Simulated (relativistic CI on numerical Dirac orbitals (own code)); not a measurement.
## Level scheme of Cf7+

These numbers are calculated, not measured: Dirac-Coulomb-Breit CI, orbitals from a KLI potential per configuration, model QED (radiative potential, 1s self-energy scaled to tabulated hydrogen-like ionisation energies), unscaled Slater integrals (own radial code, finite nucleus).

Configurations in the expansion (outside the closed core [Xe] 4f14 5d10): 5f5.6s2.6p6, 5f7.6s2.6p4, 5f4.6s2.6p6.6d, 5f4.6s2.6p6.7s, 5f4.6s2.6p6.5g, 5f6.6s.6p6, 5f3.6s2.6p6.7s2, 5f4.6s2.6p6.7d, 5f3.6s2.6p6.7s.7p, 5f4.6s2.6p6.8s. Levels of other configurations are missing.

```
No.  Configuration  Term     J  E (cm⁻¹)   %  Landé g          jj configuration (%)
 41    5f5.6s2.6p6   4H°   9/2   50069.6  23    1.043          5f5/2^2 5f7/2^3 (39)
 42    5f5.6s2.6p6   4G°   7/2   50316.0  58    0.979          5f5/2^3 5f7/2^2 (50)
 43    5f5.6s2.6p6   4F°   7/2   50765.3  47    1.134          5f5/2^2 5f7/2^3 (47)
 44    5f5.6s2.6p6   4G°   5/2   51488.0  65    0.734          5f5/2^2 5f7/2^3 (45)
 45    5f5.6s2.6p6   2H°  11/2   52005.5  24    1.089          5f5/2^3 5f7/2^2 (44)
 46    5f5.6s2.6p6   4K°  17/2   52261.8  55    1.098          5f5/2^2 5f7/2^3 (90)
 47    5f5.6s2.6p6   2P°   3/2   52905.7  35    1.523          5f5/2^3 5f7/2^2 (62)
 48    5f5.6s2.6p6   4G°  11/2   53728.6  38    1.151          5f5/2^2 5f7/2^3 (36)
 49    5f5.6s2.6p6   6P°   7/2   53848.7  44    1.473          5f5/2^3 5f7/2^2 (45)
 50    5f5.6s2.6p6   4F°   9/2   54018.5  46    1.113          5f5/2^3 5f7/2^2 (60)
 51    5f5.6s2.6p6   4K°  15/2   55126.6  55    1.053          5f5/2^2 5f7/2^3 (93)
 52    5f5.6s2.6p6   4P°   1/2   55454.6  69    1.850          5f5/2^2 5f7/2^3 (81)
 53    5f5.6s2.6p6   4G°   5/2   55714.3  26    0.986          5f5/2^3 5f7/2^2 (47)
 54    5f5.6s2.6p6   4I°  15/2   55747.2  37    1.085          5f5/2^3 5f7/2^2 (77)
 55    5f5.6s2.6p6   2D°   3/2   55792.0  30    0.982          5f5/2^3 5f7/2^2 (37)
 56    5f5.6s2.6p6   4G°   9/2   55795.8  48    1.049          5f5/2^3 5f7/2^2 (49)
 57    5f5.6s2.6p6   4M°  19/2   55917.0  33    1.072          5f5/2^2 5f7/2^3 (78)
 58    5f5.6s2.6p6   4F°   5/2   57216.0  23    1.040          5f5/2^3 5f7/2^2 (44)
 59    5f5.6s2.6p6   4F°   9/2   58317.2  39    1.167          5f5/2^2 5f7/2^3 (54)
 60    5f5.6s2.6p6   4I°  11/2   58432.2  51    1.029          5f5/2^3 5f7/2^2 (51)
 61    5f5.6s2.6p6   2N°  19/2   58859.4  57    1.036          5f5/2^2 5f7/2^3 (88)
 62    5f5.6s2.6p6   2O°  21/2   59266.1  52    1.033          5f5/2^2 5f7/2^3 (65)
 63    5f5.6s2.6p6   4F°   7/2   60190.6  43    1.181          5f5/2^2 5f7/2^3 (65)
 64    5f5.6s2.6p6   2H°   9/2   60303.3  35    1.017          5f5/2^2 5f7/2^3 (51)
 65    5f5.6s2.6p6   4H°  13/2   61061.5  36    1.066          5f5/2^2 5f7/2^3 (50)
 66    5f5.6s2.6p6   2M°  17/2   61356.6  58    1.002          5f5/2^2 5f7/2^3 (84)
 67    5f5.6s2.6p6   4G°  11/2   62242.4  28    1.061          5f5/2^3 5f7/2^2 (43)
 68    5f5.6s2.6p6   2D°   5/2   62258.3  22    1.027          5f5/2^3 5f7/2^2 (40)
 69    5f5.6s2.6p6   4I°  15/2   62312.7  37    1.074            5f5/2 5f7/2^4 (52)
 70    5f5.6s2.6p6   4I°  13/2   62704.7  29    1.063          5f5/2^2 5f7/2^3 (48)
 71    5f5.6s2.6p6   4G°   7/2   63190.7  38    1.086          5f5/2^3 5f7/2^2 (49)
 72    5f5.6s2.6p6   4P°   5/2   63326.9  43    1.442          5f5/2^2 5f7/2^3 (71)
 73    5f5.6s2.6p6   4K°  11/2   64752.7  24    1.036          5f5/2^3 5f7/2^2 (48)
 74    5f5.6s2.6p6   4H°   7/2   64881.0  51    0.838          5f5/2^3 5f7/2^2 (46)
 75    5f5.6s2.6p6   2K°  13/2   65012.6  32    1.038            5f5/2 5f7/2^4 (39)
 76    5f7.6s2.6p4  10P°  11/2   65125.6  68    1.749  5f5/2^4 5f7/2^3 6p3/2^2 (36)
 77    5f5.6s2.6p6   4F°   3/2   65882.5  33    1.169          5f5/2^2 5f7/2^3 (58)
 78    5f5.6s2.6p6   2I°  11/2   66767.1  34    1.038          5f5/2^2 5f7/2^3 (51)
 79    5f5.6s2.6p6   4P°   1/2   68088.7  38    1.168          5f5/2^3 5f7/2^2 (54)
 80    5f5.6s2.6p6   4G°   9/2   68157.3  47    1.067          5f5/2^2 5f7/2^3 (52)
 81    5f5.6s2.6p6   2F°   7/2   68552.4  49    1.048          5f5/2^2 5f7/2^3 (76)
 82    5f5.6s2.6p6   2O°  23/2   68895.9  99    1.042          5f5/2^2 5f7/2^3 (99)
 83    5f5.6s2.6p6   2D°   3/2   69131.6  51    1.163          5f5/2^2 5f7/2^3 (65)
 84    5f5.6s2.6p6   2L°  17/2   69270.6  43    1.093            5f5/2 5f7/2^4 (69)
 85    5f5.6s2.6p6   2L°  15/2   69314.2  45    1.067          5f5/2^2 5f7/2^3 (71)
 86    5f5.6s2.6p6   4I°  13/2   69861.9  43    1.044          5f5/2^2 5f7/2^3 (65)
 87    5f5.6s2.6p6   2H°  11/2   70761.9  41    1.100          5f5/2^2 5f7/2^3 (60)
 88    5f5.6s2.6p6   4G°   5/2   71139.2  39    1.078          5f5/2^2 5f7/2^3 (54)
 89    5f5.6s2.6p6   2H°   9/2   71334.3  30    1.062          5f5/2^2 5f7/2^3 (44)
 90    5f5.6s2.6p6   2F°   7/2   71341.2  44    1.080          5f5/2^2 5f7/2^3 (72)
 91    5f5.6s2.6p6   4P°   1/2   73206.0  42    1.237            5f5/2 5f7/2^4 (42)
 92    5f5.6s2.6p6   2L°  17/2   74132.9  75    1.071          5f5/2^2 5f7/2^3 (75)
 93    5f5.6s2.6p6   2D°   5/2   74359.8  46    1.118          5f5/2^2 5f7/2^3 (58)
 94    5f5.6s2.6p6   2H°   9/2   74697.2  40    1.022            5f5/2 5f7/2^4 (36)
 95    5f5.6s2.6p6   4F°   3/2   74777.1  27    1.026          5f5/2^3 5f7/2^2 (63)
 96    5f5.6s2.6p6   2H°  11/2   75316.0  36    1.063          5f5/2^2 5f7/2^3 (75)
 97    5f5.6s2.6p6   4K°  13/2   75472.0  45    1.084          5f5/2^2 5f7/2^3 (80)
 98    5f5.6s2.6p6   4K°  15/2   75790.4  76    1.077          5f5/2^2 5f7/2^3 (64)
 99    5f5.6s2.6p6   4H°  11/2   75891.2  40    1.096          5f5/2^2 5f7/2^3 (38)
100    5f5.6s2.6p6   4H°   7/2   75910.4  38    0.858            5f5/2 5f7/2^4 (53)
101    5f5.6s2.6p6   2K°  13/2   76164.4  23    1.068          5f5/2^3 5f7/2^2 (67)
102    5f5.6s2.6p6   2M°  19/2   76239.2  61    1.058            5f5/2 5f7/2^4 (88)
103    5f5.6s2.6p6   2H°   9/2   76631.4  31    1.028            5f5/2 5f7/2^4 (48)
104    5f5.6s2.6p6   2F°   5/2   77452.8  32    1.074          5f5/2^2 5f7/2^3 (51)
105    5f5.6s2.6p6   2N°  21/2   77680.2  53    1.025            5f5/2 5f7/2^4 (84)
106    5f7.6s2.6p4   8P°   9/2   77731.2  36    1.763  5f5/2^4 5f7/2^3 6p3/2^2 (32)
107    5f5.6s2.6p6   2H°  11/2   78074.7  35    1.045            5f5/2 5f7/2^4 (46)
108    5f5.6s2.6p6   4K°  17/2   78593.0  61    1.129          5f5/2^3 5f7/2^2 (39)
109    5f5.6s2.6p6   4H°   7/2   79370.2  31    0.985            5f5/2^4 5f7/2 (41)
110    5f5.6s2.6p6   4F°   3/2   79640.5  29    1.077            5f5/2 5f7/2^4 (36)
```

Energies count from the lowest computed level; ° marks odd parity. Filled j subshells are mostly left out of the jj labels.

The mean weight of the leading LS term, summed over parents, in these 70 levels is 43 %, and that of the leading jj configuration (from the same eigenvectors) 57 %, so jj coupling describes them better and the LS labels are nominal.

At this charge configurations can still be misplaced by up to about 7 % of their energy. Terms inside the open d or f shell come out 10 to 20 % too wide with unscaled integrals. Levels and lines within the n = 5 or 6 shells can be off by up to 10 % or somewhat more, and those that change n by about 2 %, since core polarisation is missing.

LS names give the leading component of a level, which can be under half, so a name can repeat, a term be missing and a line seem to break the LS rules.

The calculation behind this needed 25 s on one thread (processor not recorded).
